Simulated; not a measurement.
# Molecular dynamics of BrH2O2, charge -1

The input (input.yaml):

```yaml
crystal:
  periodic: [false, false, false]
  atoms:
    - { symbol: Br, position_ang: [0.065844, 0.373065, -2.036415] }
    - { symbol: O, position_ang: [-0.001497, -0.904067, 0.866846] }
    - { symbol: O, position_ang: [-0.063342, 0.538263, 1.129128] }
    - { symbol: H, position_ang: [0.030291, -0.875668, -0.138597] }
    - { symbol: H, position_ang: [-0.031297, 0.868408, 0.179038] }
total_charge: -1
basis:
  gaussian: { orbitals: def2-SVP }
hamiltonian:
  xc: pbe
md:
  timestep: 0.5
  n_steps: 100
  ensemble: nvt_langevin
  temperature: 700.0
  initial_velocities: maxwell_boltzmann
  seed: 874736
  friction: 0.001
  masses: [{ species: H, mass: 10.0 }]
scf:
  lower_state_search: "off"
```

Command:

```bash
$ dft run input.yaml --threads 1 --pin off --max-ram 2048MiB --backend cpu --events-out ev --progress --plain --runs-dir out
```

It starts from a relaxed structure.

Output, in part (one step line in 4, the closing report, with atoms numbered from 0):

```
md step     0: t =     0.00 fs  T =   560.0 K  F+E_penalty+E_count = -74146.22334279 eV  E_kin = 0.361928 eV  (14 SCF iters)
md step     4: t =     2.00 fs  T =   510.9 K  F+E_penalty+E_count = -74146.20600019 eV  E_kin = 0.330170 eV  (20 SCF iters)
md step     8: t =     4.00 fs  T =   445.1 K  F+E_penalty+E_count = -74146.16072011 eV  E_kin = 0.287647 eV  (21 SCF iters)
md step    12: t =     6.00 fs  T =   338.6 K  F+E_penalty+E_count = -74146.10229883 eV  E_kin = 0.218805 eV  (21 SCF iters)
md step    16: t =     8.00 fs  T =   235.0 K  F+E_penalty+E_count = -74146.04538002 eV  E_kin = 0.151910 eV  (21 SCF iters)
md step    20: t =    10.00 fs  T =   177.1 K  F+E_penalty+E_count = -74145.99829941 eV  E_kin = 0.114461 eV  (21 SCF iters)
md step    24: t =    12.00 fs  T =   130.8 K  F+E_penalty+E_count = -74145.96948821 eV  E_kin = 0.084524 eV  (12 SCF iters)
md step    28: t =    14.00 fs  T =   133.0 K  F+E_penalty+E_count = -74145.97034384 eV  E_kin = 0.085968 eV  (13 SCF iters)
md step    32: t =    16.00 fs  T =   169.6 K  F+E_penalty+E_count = -74146.00155528 eV  E_kin = 0.109630 eV  (21 SCF iters)
md step    36: t =    18.00 fs  T =   240.6 K  F+E_penalty+E_count = -74146.05325769 eV  E_kin = 0.155500 eV  (21 SCF iters)
md step    40: t =    20.00 fs  T =   350.6 K  F+E_penalty+E_count = -74146.11230991 eV  E_kin = 0.226623 eV  (20 SCF iters)
md step    44: t =    22.00 fs  T =   437.1 K  F+E_penalty+E_count = -74146.16347539 eV  E_kin = 0.282488 eV  (21 SCF iters)
md step    48: t =    24.00 fs  T =   498.8 K  F+E_penalty+E_count = -74146.19067417 eV  E_kin = 0.322379 eV  (20 SCF iters)
md step    52: t =    26.00 fs  T =   507.0 K  F+E_penalty+E_count = -74146.18482510 eV  E_kin = 0.327705 eV  (20 SCF iters)
md step    56: t =    28.00 fs  T =   476.7 K  F+E_penalty+E_count = -74146.14581153 eV  E_kin = 0.308107 eV  (20 SCF iters)
md step    60: t =    30.00 fs  T =   388.1 K  F+E_penalty+E_count = -74146.08313544 eV  E_kin = 0.250821 eV  (21 SCF iters)
md step    64: t =    32.00 fs  T =   246.9 K  F+E_penalty+E_count = -74146.02122859 eV  E_kin = 0.159556 eV  (21 SCF iters)
md step    68: t =    34.00 fs  T =   193.2 K  F+E_penalty+E_count = -74145.97751314 eV  E_kin = 0.124893 eV  (21 SCF iters)
md step    72: t =    36.00 fs  T =   178.1 K  F+E_penalty+E_count = -74145.96118822 eV  E_kin = 0.115086 eV  (20 SCF iters)
md step    76: t =    38.00 fs  T =   218.2 K  F+E_penalty+E_count = -74145.97566640 eV  E_kin = 0.141020 eV  (21 SCF iters)
md step    80: t =    40.00 fs  T =   276.2 K  F+E_penalty+E_count = -74146.00997654 eV  E_kin = 0.178491 eV  (21 SCF iters)
md step    84: t =    42.00 fs  T =   338.3 K  F+E_penalty+E_count = -74146.05083625 eV  E_kin = 0.218654 eV  (21 SCF iters)
md step    88: t =    44.00 fs  T =   406.0 K  F+E_penalty+E_count = -74146.08844645 eV  E_kin = 0.262376 eV  (21 SCF iters)
md step    92: t =    46.00 fs  T =   470.7 K  F+E_penalty+E_count = -74146.11932586 eV  E_kin = 0.304225 eV  (20 SCF iters)
md step    96: t =    48.00 fs  T =   511.1 K  F+E_penalty+E_count = -74146.13590773 eV  E_kin = 0.330297 eV  (20 SCF iters)
md step   100: t =    50.00 fs  T =   539.4 K  F+E_penalty+E_count = -74146.13683809 eV  E_kin = 0.348620 eV  (20 SCF iters)
Total energy: -74146.13685877 eV, -2724.8202715030 hartree
Atom 0 at     0.078195     0.401492    -1.982398 Å, force    -0.105351     0.021690    -0.237921 eV/Å
Atom 1 at     0.209653    -0.937216     0.834710 Å, force    -0.617851     1.384894     0.387928 eV/Å
Atom 2 at    -0.284130     0.490656     1.107041 Å, force     0.275746    -1.183560    -0.007972 eV/Å
Atom 3 at     0.153894    -0.879095    -0.164197 Å, force     0.185537    -0.000201    -0.205939 eV/Å
Atom 4 at    -0.403260     0.798713     0.151230 Å, force     0.261919    -0.222823     0.063904 eV/Å
Dipole moment:    -0.047688     0.048686    -0.308347 e Å
```

The run went to its last step. The mean temperature of the second half is 48 % below the set value. A run of 0.05 ps of so small a system gives no equilibrium averages. Limits of this set-up: an anion without diffuse functions, the dipole of an ion depends on the origin.

The same pairs are bonded in the first frame and the last. Pairs count as bonded within 1.25 times the sum of covalent radii (0.12 Å more for H–H).

Last frame:

```xyz
5
Properties=species:S:1:pos:R:3
Br 0.078 0.402 -1.982
O 0.210 -0.937 0.835
O -0.284 0.491 1.107
H 0.154 -0.879 -0.164
H -0.403 0.799 0.151
```

Time of the run: 110 s on 1 thread of Intel(R) Xeon(R) Processor @ 2.70GHz, on a shared host, peak memory 0.1 GiB.
